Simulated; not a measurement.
C3H4O, SMILES `C[C]C=O` (charge 0, multiplicity 1).

Z-matrix (Å, degrees):
```
C
C 1 1.3901
O 2 1.2410 1 110.22
H 2 1.1018 3 124.14 1 -171.55
C 1 1.4509 2 125.16 4 -108.14
H 5 1.0899 1 114.36 2 -151.96
H 5 1.0958 6 111.71 1 -132.18
H 5 1.1073 6 106.31 7 -116.02
```
Charge 0, spin multiplicity 1.

Give the natural occupations of the active orbitals, the CASSCF energy and the corrected energy for the program with frozen-core fic-MRCISD+Q@CASSCF(6e,6o)/cc-pVTZ // B3LYP-D3(BJ)/def2-TZVP.


The natural occupations is 1.98, 1.97, 1.95, 0.05, 0.03, 0.02. The CASSCF energy comes out as -190.8332 Ha, the corrected energy comes out as -191.4591 Ha and the weight of the reference comes out as 0.873.
